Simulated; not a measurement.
Gas-phase electronic energies from the program, PBE0-D4/def2-TZVP geometries. CCSD(T)/CBS adds triple-zeta CCSD(T) − MP2 to the extrapolated MP2 energy (def2 sets, frozen cores). Functionals use def2-TZVPP. Elements past krypton have def2 core potentials. For Cd outer-core shells are correlated without core-valence functions, which leaves a few kJ/mol of doubt a bond. Scalar relativity is left out up to krypton. One conformer a species, not always the lowest.

Reaction (redistribution): `[Cl][Zn][Cl]` + `CC(C)[O][Cd][OH]` → `CC(C)[O][Zn][Cl]` + `[OH][Cd][Cl]`

```
             level  ΔE (kcal/mol)  difference from CCSD(T)/CBS
       LDA (SPW92)           -5.4                         -0.1
           PBE0-D4           -5.6                         -0.3
          BHLYP-D4           -6.1                         -0.8
            revPBE           -4.7                          0.6
              BLYP           -4.8                          0.5
RPA@PBE/def2-TZVPP           -4.7                          0.6
       HF/def2-SVP           -8.0                         -2.7
SCS-MP2/def2-TZVPP           -5.1                          0.2
   CCSD/def2-TZVPP           -5.4                         -0.1
    CCSD/CBS(def2)           -5.6                         -0.3
       CCSD(T)/CBS           -5.3                            0
```

Q: What do rigid-rotor, harmonic-oscillator terms from PBE0-D4/def2-TZVP frequencies (298.15 K, 1 bar) make of the CCSD(T)/CBS value? (An estimate is asked.)

A: The calculation gave: ΔZPE = 0.0 kcal/mol, ΔH = -5.5 kcal/mol, ΔS = 11 J/(mol·K), ΔG = -6.3 kcal/mol. Modes under 50 cm⁻¹ make the entropy rough.

Largest T1 diagnostic among the species: 0.016.

At CCSD(T), def2-SVP lies −0.8 kcal/mol from the extrapolated value and def2-TZVPP +0.2 kcal/mol. From BLYP to BHLYP (50 % exact exchange), in def2-TZVPP and without D4, ΔE moves by −1.3 kcal/mol. Leaving LDA and LC-ωPBE aside and taking each functional with its dispersion term where it has one, the values, not all of them listed here, spread over 1.3 kcal/mol, from BHLYP-D4 to revPBE-D4.

CCSD(T)/CBS has its own doubt, a few kJ/mol and more with outer-core shells, so smaller differences from it don't rank the levels.

Wall times of runs on species here (3 to 14 atoms): CCSD(T)/def2-SVP single point (2 runs), 1.5 to 1.8 s each on 2 threads, plus one NVIDIA H100 GPU for one of the runs; LC-wPBE/def2-TZVPP single point (3 runs), 0.85 to 13 s each on 2 to 4 threads, plus one NVIDIA H100 GPU for 2 of the runs; BHLYP-D4/def2-TZVPP single point (4 runs), 1.2 to 9.6 s each on 2 to 4 threads, plus one NVIDIA H100 GPU for 2 of the runs; PBE0-D4/def2-TZVP vibrational analysis (4 runs), 5.5 s to 5.4 min each on 2 to 4 threads, plus one NVIDIA H100 GPU for 2 of the runs. They ran on AMD EPYC 7R13 or Arm Neoverse V2 (where recorded). Some hosts and some GPUs were shared with other jobs. The program was a development build.
